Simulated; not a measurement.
`O[SiH](O)/C=[CH]\[GeH3]` + `OC(O)=S` → `OC(=S)[O][GeH3]` + `C=C[SiH](O)O`  (ligand exchange at a Ge–C bond)

Computed with an electronic-structure code on PBE0-D4/def2-TZVP structures; ΔE is electronic, products minus reactants. CBS: MP2 limit from def2 TZ/QZ plus the TZ coupled-cluster correction, frozen cores. DFT in def2-TZVPP. For Ge outer-core shells are correlated without core-valence functions, which leaves a few kJ/mol of doubt a bond. Scalar relativity is left out up to krypton. Each species was taken in one conformer, which may not be the lowest.

Is it downhill or uphill in electronic energy at CCSD(T)/CBS, and by how much? (Estimate.)

The calculation gave: Downhill: ΔE = -12.5 kcal/mol.

What do these levels give: ωB97X-V, ωB97M-V, B2PLYP, CCSD(T)/def2-TZVPP, SCS-MP2/def2-QZVPP, HF/CBS(def2)? (Estimate.)

The program gave: ωB97X-V -13.3, ωB97M-V -12.6, B2PLYP -14.1, CCSD(T)/def2-TZVPP -12.6, SCS-MP2/def2-QZVPP -14.0, HF/CBS(def2) -18.2 kcal/mol.

Largest T1 diagnostic among the species: 0.016.

The D4 term adds +1.1 kcal/mol with B3LYP and +0.6 kcal/mol with PBE0; it sums over pairs of atoms, weighted by their polarisabilities, and B3LYP, whose exchange is more repulsive, gets the larger term. In def2-TZVPP, CCSD(T) changes the Hartree–Fock value by +5.0 kcal/mol (the triples alone add +0.5 kcal/mol) and MP2 changes it by +4.9 kcal/mol.

B3LYP here is the variant with VWN-RPA as its local correlation; programs differ in this.

Wall-clock times of runs on species here (6 to 14 atoms): PBE0-D4/def2-TZVPP single point (4 runs), 1.2 to 3.5 s each on 2 to 4 threads, plus one NVIDIA H100 GPU for one of the runs; PBE0-D4/def2-TZVP vibrational analysis (2 runs), 34 s to 2.1 min each on 2 to 4 threads. They ran on various AMD EPYC, Arm Neoverse and Intel Xeon processors. The hosts and some GPUs were shared, so the times are rough. The program was a development build.
